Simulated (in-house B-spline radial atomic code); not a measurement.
# Ionising Ra VIII (Ra7+) with different functionals

Computed with a radial B-spline atomic code at the basis-set limit: four-component Dirac-Coulomb Hamiltonian, Fermi nucleus of rms radius 5.7211 fm, spin-restricted, spherical fractional occupations for the functionals. The ionisation energy is the difference of two self-consistent energies, [Xe] 4f14 5d10 6s2 6p1 → [Xe] 4f14 5d10 6s2, without Breit or QED terms; ε is the level of the shell that loses the electron (mean over j). The electron is taken from both j subshells in proportion to 2j + 1, so the result is a j average, not the step between ground levels.

Hybrids are left out here: with spherical fractional occupations of an open shell their exact exchange keeps a self-interaction that integer-occupation calculations don't have.

```csv
method,rung,ΔSCF (eV),-ε(6p) (eV)
LDA VWN5,LDA,92.38,86.17
relativistic LDA,LDA,92.27,86.07
LDA PW92,LDA,92.38,86.17
LDA exchange-only,LDA,90.85,84.63
PBE,GGA,?,?
PBEsol,GGA,91.86,85.70
BLYP,GGA,91.97,85.70
RPBE,GGA,91.61,85.42
PW91,GGA,91.96,85.76
BP86,GGA,91.95,85.81
AM05,GGA,91.85,85.69
OLYP,GGA,?,?
```

Question: What does OLYP give?

Answer: ΔSCF 91.61 eV, and -ε(6p) = 85.42 eV.

Question: What does PBE give?

Answer: ΔSCF 91.82 eV, and -ε(6p) = 85.62 eV.

Question: How do they compare with the NIST value?

Answer: NIST lists 97 eV ± 2.1 (tabulated theory, ground level to ground level). Errors run from -6.15 to -4.62 eV. The correlated functionals all miss on the same side by more than they spread, so the cause is common to them (Breit-QED terms, spin polarisation, the choice among j levels, multiplet and fine-structure energies, or a listed next ion that isn't the cheapest removal here) and closeness doesn't rank the functionals.

Cost: 12 timed runs behind this took 2.3 to 3 s of wall time each (median 2.5 s), on one thread (processor not recorded).
